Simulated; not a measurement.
`O=C[C]1=[N][AlH]1`. The species carries charge 0 and has multiplicity 1.

```csv
atom,x (Å),y (Å),z (Å)
O1,0.277,1.315,1.983
C2,0.345,1.252,0.788
C3,0.011,0.032,-0.013
N4,0.093,-0.006,-1.307
Al5,-0.476,-1.623,-0.632
H6,0.668,2.109,0.158
H7,-0.918,-3.079,-0.977
```

**Question.** List the harmonic frequencies (cm⁻¹, unscaled) at PBE0-D4/def2-TZVP. (An estimate is asked.)

**Answer.** The program gave: 79, 183, 267, 393, 455, 532, 652, 727, 982, 1198, 1357, 1519, 1824, 2026, 2903.

**Question.** Is this a minimum?

**Answer.** Yes, all 15 modes are real.

**Question.** Give the ideal-gas thermochemistry at 298.15 K and 1 bar (rigid rotor, harmonic oscillator; point group Cs, symmetry number 1).

**Answer.** Zero-point energy 90.3 kJ/mol; H(298) − E = 107.9 kJ/mol; entropy 318.4 J/(mol·K), of which translation 164.0, rotation 108.4, vibration 46.1; G(298) − E = 12.9 kJ/mol. Modes under 100 cm⁻¹ are hindered rotations or soft bends, so the harmonic entropy is rough.

**Question.** And at 400, 500, 600, 800 and 1000 K?

**Answer.** 
```tsv
T (K)	H − E (kJ/mol)	S (J/mol/K)	G − E (kJ/mol)
400	117.0	344.9	-20.9
500	127.2	367.4	-56.5
600	138.2	387.5	-94.3
800	162.3	422.0	-175.3
1000	188.3	451.1	-262.7
```

**Question.** Rotational constants (cm⁻¹)?

**Answer.** 0.4916, 0.07941, 0.06837.

Wall-clock times of runs on this molecule (7 atoms): PBE0-D4/def2-TZVP vibrational analysis, 1.7 min; PBE0-D4/def2-TZVP relaxation, 1.8 min. They ran on 2 threads of Arm Neoverse V2. The hosts were shared with other jobs. The program was a development build.
